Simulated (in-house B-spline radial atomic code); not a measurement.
**Rn IV (Rn3+): [Kr] 4d10 4f14 5s1 5p6 (5d3/2)4 (5d5/2)5 6s2 6p5 (with a hole in an inner shell)**

Computed with a radial B-spline atomic code at the basis-set limit: Dirac-Kohn-Sham PBE0, spherical fractional occupations, Fermi nucleus of rms radius 5.6915 fm.

Effective charges: Z_r = [3n² - l(l+1)]/(2<r>) from the radius, Z_e = n√(-2ε) from the energy, and Slater's rules. Values are occupation-weighted means over j. An effective charge above Z reflects the relativistic contraction of the inner shells.

```
shell  electrons   ε (eV)  <r> (bohr)    Z_r    Z_e  Slater
   1s          2   -98590     0.01505  99.70  85.12   85.70
   2s          2   -18023     0.06252  95.96  72.79   81.85
   2p          6   -15508     0.05732  87.23  67.52   81.85
   3s          2  -4478.2      0.1625  83.08  54.43   74.75
   3p          6    -3752      0.1646  75.94  49.82   74.75
   3d         10    -2961      0.1506  69.72  44.26   64.85
   4s          2    -1117      0.3564  67.34  36.24   58.25
   4p          6  -874.88      0.3793  60.64  32.08   58.25
   4d         10  -581.85      0.3982  52.74  26.16   46.85
   4f         14  -274.71       0.406  44.33  17.97   35.45
   5s          1  -251.81      0.7651  49.01  21.51   28.70
   5p          6  -181.15      0.8552  42.68  18.24   28.70
   5d          9  -91.965       1.033  33.39  13.00   16.20
   6s          2  -58.329        1.71  31.59  12.42   10.30
   6p          5  -39.569        2.04  25.99  10.23   10.30
```

The least bound orbital is 6p3/2 at -37.64 eV, and it is also the most diffuse (<r> = 2.105 bohr). The part-filled 5s shell lies below the filled 6s shell in orbital energy.

For the 1s electron the small component carries 10.9 % of the norm, the zero-frequency Breit interaction raises the level by 404.3 eV, self-energy by 268 eV, and vacuum polarisation lowers it by 60.77 eV.

Caution: exact exchange at fractional occupations of open shells leaves self-interaction of up to several eV.

Timing: the calculation behind this needed 2.1 s of wall time on one thread (processor not recorded).
